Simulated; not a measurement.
An input meant for AlMe2(NH2) (C₂H₈AlN) (charge 0, triplet; with a point charge).

```yaml
crystal:
  periodic: [false, false, false]
  atoms:
    - {symbol: Al, position_ang: [-0.095418, -0.163409, 0.001344]}
    - {symbol: C, position_ang: [1.862399, -0.216747, -0.014245]}
    - {symbol: C, position_ang: [-1.107412, 1.513514, 0.008766]}
    - {symbol: N, position_ang: [-0.990544, -1.700887, 0.007407]}
    - {symbol: H, position_ang: [2.268042, -1.241163, -0.026325]}
    - {symbol: H, position_ang: [2.280427, 0.294918, 0.870131]}
    - {symbol: H, position_ang: [2.267585, 0.310515, -0.895420]}
    - {symbol: H, position_ang: [-2.198753, 1.361367, 0.026949]}
    - {symbol: H, position_ang: [-0.872918, 2.122485, -0.881685]}
    - {symbol: H, position_ang: [-0.844099, 2.132910, 0.883627]}
    - {symbol: H, position_ang: [-0.568817, -2.622687, 0.005351]}
    - {symbol: H, position_ang: [-2.000491, -1.790825, 0.014090]}
basis:
  gaussian: {orbitals: def2-TZVP, point_charges: [{charge: -1.00, position_ang: [5.046, -0.207, 0.659]}]}
magnetization: {spin_polarized: true, initial_magnetization: 2}
hamiltonian: {xc: {name: TPSS}}
scf: {omitted_lower_state_checks: [starts]}
output: {forces: true}
```

```sh
$ dft run in.yaml --threads 2 --pin off --events-out ev --progress --plain --max-ram 4352MiB
```

Shortened log:

```
Error: YAML parse error: error: line 19 column 19: hamiltonian.xc: no functional is named "TPSS"; the names, which are not case-sensitive, are SVWN5, SPW92, PBE, PBE0, PBEsol, revPBE, revPBE0, RPBE, rPW86-PBE, HSE06, wPBEh, LC-wPBE, HISS, HF, BLYP, B3LYP, B3LYP5, BHLYP, CAM-B3LYP, r2SCAN, r2SCANh, r2SCAN0, r2SCAN50, B97, wB97, wB97X, wB97X-V, B97M-V, wB97M-V, B2PLYP, B2GP-PLYP, PBE0-DH, PBE-QIDH
  --> <input>:19:19
   |
17 |   gaussian: {orbitals: def2-TZVP, point_charges: [{charge: -1.00, position_ang: [5.…
18 | magnetization: {spin_polarized: true, initial_magnetization: 2}
19 | hamiltonian: {xc: {name: TPSS}}
   |                   ^ hamiltonian.xc: no functional is named "TPSS"; the names, which are not case-sensitive, are SVWN5, SPW92, PBE, PBE0, PBEsol, revPBE, revPBE0, RPBE, rPW86-PBE, HSE06, wPBEh, LC-wPBE, HISS, HF, BLYP, B3LYP, B3LYP5, BHLYP, CAM-B3LYP, r2SCAN, r2SCANh, r2SCAN0, r2SCAN50, B97, wB97, wB97X, wB97X-V, B97M-V, wB97M-V, B2PLYP, B2GP-PLYP, PBE0-DH, PBE-QIDH
20 | scf: {omitted_lower_state_checks: [starts]}
21 | output: {forces: true}
   |
```

**Question.** What is wrong with this run?

**Answer.** The method's name isn't one that the program takes here. The program refused the input.

The run behind this (12 atoms in its input) lasted 0.05 s of wall time on 2 threads of Intel Xeon 6975P-C. The host was shared, and the program was a development build.
